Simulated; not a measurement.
Frontier orbitals of C3H10GaN, SMILES `C[NH][Ga]([CH3])[CH3]`.

Charge 0, multiplicity 1. Correlated methods freeze the filled d shell of Ga. Scalar relativity is left out up to krypton. All single points use the PBE0-D4/def2-TZVP geometry. It is one conformer, not always the lowest. Basis def2-TZVPP, the Gaussian-basis code of the program.

Orbital energies of one run (eV). Highest occupied ones, from the top: -7.57, -8.71, -9.68, -11.69, -12.22, -12.25, -12.40, -12.50, -13.08, -13.34, -14.71, -20.02, -20.84, -21.11. Empty: 0.87, 1.19, 2.16, 2.26, 3.30, 3.47.

Which functional gave them?
A. r2SCAN
B. LC-ωPBE
C. HSE06 (plane-wave form)
D. BHLYP

D. HOMO energies: BHLYP -7.57, HSE06 -5.94, r2SCAN -5.31, LC-ωPBE -9.11 eV.

LC-ωPBE has ω = 0.4 bohr⁻¹.

Wall time of a run on this molecule: PBE0-D4/def2-TZVP vibrational analysis, 93 s. It ran on one NVIDIA H100 GPU, with 2 threads of AMD EPYC 7R13. Shared host and GPU; development build.
